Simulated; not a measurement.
# Relaxing a trial structure of C6H3ClHf

The starting geometry of this gas-phase triplet was optimised with GFN2-xTB.

```xyz
11

C     2.4712   -1.0969   -1.4546
C     1.3816   -0.8096   -1.0136
C    -0.8432   -0.6447    1.9993
C    -0.9692   -0.8539    3.1841
C    -0.4230    1.8994   -1.3588
C    -0.7311    1.8809   -0.0940
Cl   -0.5179    3.4131   -2.2587
Hf   -0.6646   -0.3245   -0.2147
H     3.4211   -1.3737   -1.8266
H    -1.0699   -1.0587    4.2161
H    -2.0552   -1.0313   -1.1784
```

Predict what becomes of its bonds when it is optimised with PBE0-D4/def2-SVP.

It rearranges, giving a structure given below by its coordinates. Contacts that open: C5–Hf8 (2.51 → 3.49 Å), Hf8–H11 (1.83 → 4.21 Å). Contacts that close: C5–H11 (3.36 → 1.10 Å).

The energy falls by 2.94 eV over 39 steps:

```csv
step,E − E(last) (eV)
1,2.938
5,2.493
9,2.393
14,2.238
18,1.424
22,0.686
26,0.105
31,0.007
35,0.000
39,0.000
```

Final geometry (Å):

```xyz
11

C     3.0237   -1.6676   -1.0958
C     2.0004   -1.1718   -0.6314
C    -0.4715   -0.7545    2.2341
C    -0.8349   -1.0174    3.3776
C    -1.7064    1.9180   -1.7530
C    -1.0046    1.0740   -1.0224
Cl   -1.4243    3.6324   -1.7672
Hf    0.1781   -0.2777    0.1957
H     3.9214   -2.1025   -1.5028
H    -1.1533   -1.2481    4.3806
H    -2.5285    1.6153   -2.4154
```

No frequencies were run, so the end isn't proven a minimum. Open shells are spin-unrestricted. The triplet needn't be the ground state. Atoms past krypton carry core potentials, without spin–orbit terms. Run with an electronic-structure code, 9 min on 2 threads of Arm Neoverse V1, on a shared host.
